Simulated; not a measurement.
Valence configurations of Ds (all share [Rn]). Calculated with a radial shooting solver on a logarithmic mesh with Libxc functionals: Dirac Kohn-Sham, PBE, spin-unpolarised, spherical densities, finite nucleus; open shells fill j = l - 1/2 first; Fermi nuclear charge, rms radius 6.05 fm (estimated from 0.836 A^(1/3) + 0.57 fm). Energies are relative to 5f14 6d9 7s1; eigenvalues in eV.

| valence | E (eV) | e(5f5/2) | e(5f7/2) | e(6d3/2) | e(6d5/2) | e(7p1/2) |
|---|---|---|---|---|---|---|
| 5f14 6d9 7s1 | 0.000 | -57.734 | -52.378 | -7.208 | -4.812 | - |
| 5f14 6d10 | 3.311 | -56.519 | -51.165 | -6.451 | -4.144 | - |
| 5f12 6d9 7s1 7p2 | 115.93 | -75.880 | -70.236 | -13.645 | -10.459 | -4.162 |
| 5f13 6d9 7s2 | 47.770 | -65.333 | -59.835 | -9.159 | -6.415 | - |
| 5f11 6d9 7s1 7p3 | 189.48 | -86.892 | -81.102 | -18.542 | -14.934 | -6.063 |
| 5f13 6d9 7p2 | 60.352 | -67.824 | -62.325 | -11.381 | -8.543 | -3.820 |
| 5f13 6d10 7s1 | 50.175 | -63.827 | -58.330 | -8.183 | -5.538 | - |
| 5f13 6d9 7s1 7p1 | 53.961 | -66.637 | -61.138 | -10.333 | -7.541 | -3.232 |
| 5f13.5 6d9 7s0.5 7p1 | 29.023 | -62.760 | -57.333 | -9.301 | -6.682 | -3.087 |
| 5f12.5 6d10 7s0.5 7p1 | 82.293 | -68.982 | -63.413 | -10.382 | -7.516 | -3.101 |

A standard periodic table (an extrapolation for this element) lists [Rn] 5f14 6d9 7s1 as the ground configuration; this level of theory agrees among the configurations tried. The energies are those of spherical spin-averaged densities, not of single terms.

Cost: 10 timed runs behind this took 0.22 to 0.24 s of wall time each (median 0.23 s), on one thread (processor not recorded).
